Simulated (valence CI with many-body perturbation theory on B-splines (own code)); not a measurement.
## Ts2+: key properties

Calculated by configuration interaction combined with many-body perturbation theory (CI+MBPT): five valence electrons over a frozen Dirac-Fock core [Rn] 5f14 6d10, radial functions for each j: 9 s, 9 p, 8 d, 6 f, 3 g, 1 h, with the one-electron correlation potential Σ1 (screened to all orders), the two-electron term Σ2, the three-electron term Σ3, Breit, model QED; selected single and double excitations, second order for the rest, scaled by the run's own slope (own B-spline code, finite nucleus).

No measured spectrum was set against this ion. As an estimate, levels hold to about 250 cm⁻¹ or 0.2 % of their energy and the worst to 1 %, as in measured heavy ions of charge 2 to 7. Core correlation moves these levels by up to 8100 cm⁻¹, and in measured spectra 5 to 20 % of such shifts remained as error; rates that hang on mixing are uncertain with them. The list stops below the first excitations out of the core. The start configuration was taken from a lighter ion of the sequence.

Levels are named by their leading jj configuration (3d3/2^4 stands for four electrons in 3d with j = 3/2), which in mixed levels can hold well under half, so a name can repeat and another be missing.

Rates and lifetimes use the calculated energies. Strong lines usually hold to 10 to 20 %, long lifetimes can be off by a factor of two.

(1) What is the ground level?

(2) Name the longest-lived excited levels whose lifetime is computed, and their main decay.

(3) How well does LS coupling describe the low levels?

(4) Among levels below 14.158 eV, which E1 lines absorb most strongly from the ground level?

(5) What are the static dipole polarisabilities of the lowest levels?

Answers

(1) (7s^2 7p1/2^2 7p3/2) J=3/2, composition 46 % 7s²7p³ ²P° + 27 % 7s²7p³ ⁴S° + 26 % 7s²7p³ ²D°, g = 1.372.

(2) (7s^2 7p1/2 7p3/2^2) J=5/2 at 9.568 eV lives 327 μs, mostly by E2 to (7s^2 7p1/2^2 7p3/2) J=3/2; (7s^2 7p1/2 7p3/2^2) J=3/2 at 8.956 eV lives 41.6 μs, mostly by E1 to (7s^2 7p1/2^2 8s) J=1/2.

(3) Among the lowest 11 levels the leading LS term, summed over configurations, holds 52 % on average. For single configurations the figures are 48 % in LS and 93 % in jj coupling. Terms mix most in the J = 3/2 level at 12.404 eV, where the leading one holds 33 %.

(4) to (7s^2 7p1/2^2 7d5/2) J=5/2 at 118.3 nm, f = 0.761; to (7s^2 7p1/2^2 8s) J=1/2 at 162.9 nm, f = 0.251; to (7s^2 7p1/2^2 7d3/2) J=3/2 at 126.5 nm, f = 0.0794.

(5) (7s^2 7p1/2^2 7p3/2) J=3/2 17.6 (tensor -3.4) bohr³, of which the core gives 3.20.

Time and hardware: the calculation behind this took 3.8 min of wall time on one thread of Intel Xeon at 2.3 GHz. The host was shared, so the time is rough.
